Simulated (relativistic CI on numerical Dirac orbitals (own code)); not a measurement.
## What each ingredient does to the levels of Db VI

Base calculation: Dirac-Coulomb-Breit CI, KLI orbitals optimised for each configuration, QED by a radiative potential, valence Slater integrals scaled by 0.85, P86 correlation energy added to each configuration.

Configuration list (outside the closed core [Xe] 4f14 5d10): 5f14.6s2.6p6, 5f14.6s2.6p5.6d, 5f13.6s2.6p6.6d, 5f13.6s2.6p6.7s, 5f13.6s2.6p6.5g, 5f14.6s2.6p5.6f, 5f13.6s2.6p6.7p, 5f14.6s2.6p5.7s, 5f13.6s2.6p6.8s, 5f13.6s2.6p6.7d, 5f13.6s2.6p6.6f, 5f14.6s.6p6.6d, 5f14.6s2.6p5.7p. Double excitations out of closed p, d and f shells are left out; levels of such configurations are missing from the list, as are those of other unlisted configurations, and high levels can miss mixing partners.

The lowest level and the first level of each name with at least 55 % of one term (blank where a level has no safe partner in the second run):

```
                Level  Base (cm⁻¹)  Shift (cm⁻¹)
    5f14.6s2.6p6 1S_0          0.0           0.0
5f13.6s2.6p6.6d 3P°_2     195967.2       -1664.8
5f13.6s2.6p6.6d 3H°_6     214132.4       -1323.0
5f13.6s2.6p6.6d 3P°_1     215083.2       -1166.6
5f13.6s2.6p6.6d 3F°_4     219839.0       -1299.6
5f13.6s2.6p6.6d 3G°_5     222238.9       -1321.8
5f13.6s2.6p6.6d 3H°_4     227563.6        -828.1
5f13.6s2.6p6.6d 3P°_0     232247.2        -452.9
5f13.6s2.6p6.6d 1P°_1     235089.4        -752.6
5f13.6s2.6p6.6d 3G°_3     235620.4        -807.5
5f13.6s2.6p6.6d 3D°_1     240526.0        -535.4
5f13.6s2.6p6.7s 3F°_4     245568.0       -1636.9
5f14.6s2.6p5.6d 3P°_0     258111.9        +535.5
5f14.6s2.6p5.6d 3P°_1     263653.6        +630.0
```

At this charge configurations can still be misplaced by up to about 7 % of their energy. Levels and lines within the n = 5 or 6 shells can be off by up to 10 % or somewhat more, and those that change n by about 2 %, since core polarisation is missing. Levels that differ in their count of f electrons can be misplaced by several ten thousand cm⁻¹, since the correlation energy of f electrons is missing or only estimated; rates across such gaps can be off by orders of magnitude.

(1) One thing was changed in a second run, which moved the levels as shown. Which?
A. non-relativistic limit
B. QED terms removed
C. Slater integrals left unscaled
D. Breit term removed
E. self-excluded LDA correlation estimate
F. configuration mixing switched off

## Answers

(1) D. Breit term removed. The Breit term mainly narrows fine-structure intervals, so removing it widens them.

LS names give the leading component of a level, which can be under half, so a name can repeat, a term be missing and a line seem to break the LS rules.

Of two timed runs behind this, the shorter took 2 s of wall time and the longer 2.2 s, on one thread of Intel Xeon Platinum 8375C (Ice Lake). The hosts were shared with other jobs.
